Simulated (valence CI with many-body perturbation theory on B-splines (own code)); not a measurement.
## Ac⁷³⁺: E2, M1, M2 decay

Level of theory: relativistic CI+MBPT: six valence electrons over a frozen Dirac-Fock core [Ne], radial functions for each j: 9 s, 9 p, 8 d, 6 f, 3 g, 1 h, with the one-electron correlation potential Σ1, the two-electron term Σ2, the three-electron term Σ3, Breit, model QED; selected CI, second order for the rest, scaled by the run's own slope (own B-spline code, finite nucleus).

The last digits are not significant, and no measured levels were compared; by estimate large intervals hold to a few tenths of a per cent, small ones and those within an open d or f shell to about a per cent. Among the levels kept, up to 1200 cm⁻¹ of a level comes from second order outside the variational space, and about a tenth of that is noise between levels of different J, which matters for small intervals.

Lines 1 to 39 of 39 in falling wavelength, among levels below 1407.0 eV, chosen from the decays that carry over 1 % of a level's rate. Wavelengths and rates use the calculated energies. Electric multipoles are in the length gauge with retardation, E1 and E2 with the static RPA response of the core. M1 uses the relativistic operator with retardation. S is in atomic units (e²a₀⁴ for E2 and M2, e²a₀⁶ for E3), for M1 in squared Bohr magnetons. Weak lines are less certain than strong ones. Lines between different terms over intervals too small for the method are left out, as are lines whose strength nearly cancels.

Levels are named by their leading jj configuration (3d3/2^4 stands for four electrons in 3d with j = 3/2), which in mixed levels can hold well under half, so a name can repeat and another be missing. Letters in brackets count levels of one name in rising energy.

```
λ vac (Å)                               Upper                           Lower  Type   A (s⁻¹)  S (a.u.)
    58430      (3s^2 3p1/2^2 3p3/2 3d3/2) J=0  (3s^2 3p1/2^2 3p3/2 3d3/2) J=1    M1  1.62e-01  1.20e+00
     1060      (3s^2 3p1/2^2 3p3/2 3d3/2) J=0  (3s^2 3p1/2^2 3p3/2 3d3/2) J=2    E2  3.11e-01  3.71e-04
    491.2          (3s^2 3p1/2^2 3p3/2^2) J=0      (3s^2 3p1/2^2 3p3/2^2) J=2    E2  2.06e+01  5.26e-04
    68.17      (3s^2 3p1/2^2 3p3/2 3d5/2) J=4  (3s^2 3p1/2^2 3p3/2 3d3/2) J=3    M1  3.52e+07  3.72e+00
    65.65      (3s^2 3p1/2 3p3/2^2 3d5/2) J=5  (3s^2 3p1/2 3p3/2^2 3d3/2) J=4    M1  3.75e+07  4.33e+00
    39.95      (3s^2 3p1/2^2 3p3/2 3d3/2) J=0      (3s^2 3p1/2^2 3p3/2^2) J=2    M2  2.19e+00  1.99e-10
    15.26  (3s^2 3p1/2 3p3/2^2 3d5/2) J=4 [a]  (3s^2 3p1/2^2 3p3/2 3d5/2) J=3    M1  1.66e+09  1.97e+00
    15.26  (3s^2 3p1/2 3p3/2^2 3d5/2) J=3 [a]  (3s^2 3p1/2^2 3p3/2 3d5/2) J=3    M1  7.04e+08  6.49e-01
    14.98  (3s^2 3p1/2 3p3/2^2 3d5/2) J=4 [b]  (3s^2 3p1/2^2 3p3/2 3d5/2) J=3    M1  4.14e+08  4.64e-01
    14.91      (3s^2 3p1/2 3p3/2^2 3d5/2) J=5  (3s^2 3p1/2^2 3p3/2 3d5/2) J=3    E2  7.51e+07  5.44e-04
    14.85  (3s^2 3p1/2 3p3/2^2 3d5/2) J=3 [a]  (3s^2 3p1/2^2 3p3/2 3d5/2) J=2    M1  2.72e+09  2.31e+00
    14.79            (3s^2 3p1/2 3p3/2^3) J=1      (3s^2 3p1/2^2 3p3/2^2) J=0    M1  1.80e+09  6.49e-01
    14.78  (3s^2 3p1/2 3p3/2^2 3d3/2) J=2 [a]  (3s^2 3p1/2^2 3p3/2 3d3/2) J=3    M1  6.77e+08  4.05e-01
    14.78  (3s^2 3p1/2 3p3/2^2 3d3/2) J=2 [a]  (3s^2 3p1/2^2 3p3/2 3d3/2) J=1    M1  7.67e+08  4.59e-01
    14.75  (3s^2 3p1/2 3p3/2^2 3d5/2) J=2 [a]  (3s^2 3p1/2^2 3p3/2 3d5/2) J=1    M1  3.05e+09  1.82e+00
    14.74      (3s^2 3p1/2 3p3/2^2 3d3/2) J=0  (3s^2 3p1/2^2 3p3/2 3d3/2) J=1    M1  5.47e+09  6.50e-01
    14.67  (3s^2 3p1/2 3p3/2^2 3d5/2) J=4 [a]  (3s^2 3p1/2^2 3p3/2 3d5/2) J=4    M1  3.78e+09  3.98e+00
    14.66  (3s^2 3p1/2 3p3/2^2 3d5/2) J=3 [a]  (3s^2 3p1/2^2 3p3/2 3d5/2) J=4    M1  1.31e+09  1.07e+00
    14.61  (3s^2 3p1/2 3p3/2^2 3d3/2) J=3 [a]  (3s^2 3p1/2^2 3p3/2 3d3/2) J=3    M1  3.32e+09  2.69e+00
    14.60  (3s^2 3p1/2 3p3/2^2 3d5/2) J=3 [b]  (3s^2 3p1/2^2 3p3/2 3d5/2) J=1    E2  9.59e+07  3.98e-04
    14.58  (3s^2 3p1/2 3p3/2^2 3d5/2) J=4 [b]  (3s^2 3p1/2^2 3p3/2 3d5/2) J=2    E2  1.15e+08  6.09e-04
    14.58  (3s^2 3p1/2 3p3/2^2 3d3/2) J=2 [a]  (3s^2 3p1/2^2 3p3/2 3d3/2) J=2    M1  2.96e+09  1.70e+00
    14.48  (3s^2 3p1/2 3p3/2^2 3d5/2) J=1 [a]  (3s^2 3p1/2^2 3p3/2 3d5/2) J=2    M1  3.79e+09  1.28e+00
    14.46      (3s^2 3p1/2 3p3/2^2 3d3/2) J=4  (3s^2 3p1/2^2 3p3/2 3d3/2) J=3    M1  9.22e+08  9.30e-01
    14.46      (3s^2 3p1/2 3p3/2^2 3d3/2) J=4  (3s^2 3p1/2^2 3p3/2 3d3/2) J=3    E2  1.85e+08  9.42e-04
    14.40  (3s^2 3p1/2 3p3/2^2 3d5/2) J=4 [b]  (3s^2 3p1/2^2 3p3/2 3d5/2) J=4    M1  6.31e+08  6.29e-01
    14.40  (3s^2 3p1/2 3p3/2^2 3d5/2) J=4 [b]  (3s^2 3p1/2^2 3p3/2 3d5/2) J=4    E2  1.14e+08  5.67e-04
    14.36            (3s^2 3p1/2 3p3/2^3) J=1      (3s^2 3p1/2^2 3p3/2^2) J=2    M1  4.82e+09  1.59e+00
    14.36            (3s^2 3p1/2 3p3/2^3) J=1      (3s^2 3p1/2^2 3p3/2^2) J=2    E2  1.94e+08  3.18e-04
    14.35  (3s^2 3p1/2 3p3/2^2 3d5/2) J=3 [b]  (3s^2 3p1/2^2 3p3/2 3d5/2) J=3    M1  6.85e+07  5.25e-02
    14.35      (3s^2 3p1/2 3p3/2^2 3d5/2) J=5  (3s^2 3p1/2^2 3p3/2 3d5/2) J=4    M1  9.42e+08  1.13e+00
    14.35      (3s^2 3p1/2 3p3/2^2 3d5/2) J=5  (3s^2 3p1/2^2 3p3/2 3d5/2) J=4    E2  1.70e+08  1.01e-03
    14.27      (3s^2 3p1/2 3p3/2^2 3d3/2) J=4  (3s^2 3p1/2^2 3p3/2 3d3/2) J=2    E2  8.30e+07  3.95e-04
    14.17            (3s^2 3p1/2 3p3/2^3) J=2      (3s^2 3p1/2^2 3p3/2^2) J=2    M1  2.92e+09  1.54e+00
    14.17            (3s^2 3p1/2 3p3/2^3) J=2      (3s^2 3p1/2^2 3p3/2^2) J=2    E2  2.81e+08  7.18e-04
    14.12  (3s^2 3p1/2 3p3/2^2 3d5/2) J=2 [a]  (3s^2 3p1/2^2 3p3/2 3d5/2) J=2    M1  6.74e+08  3.52e-01
    13.99  (3s^2 3p1/2 3p3/2^2 3d5/2) J=3 [b]  (3s^2 3p1/2^2 3p3/2 3d5/2) J=2    M1  1.90e+08  1.35e-01
    13.82  (3s^2 3p1/2 3p3/2^2 3d5/2) J=3 [b]  (3s^2 3p1/2^2 3p3/2 3d5/2) J=4    M1  2.52e+09  1.73e+00
    13.82  (3s^2 3p1/2 3p3/2^2 3d5/2) J=3 [b]  (3s^2 3p1/2^2 3p3/2 3d5/2) J=4    E2  7.40e+07  2.33e-04
```

Run time: the calculation behind this took 7.6 min of wall time on one thread of Intel Xeon at 2.3 GHz. The host was shared, so the time is rough.
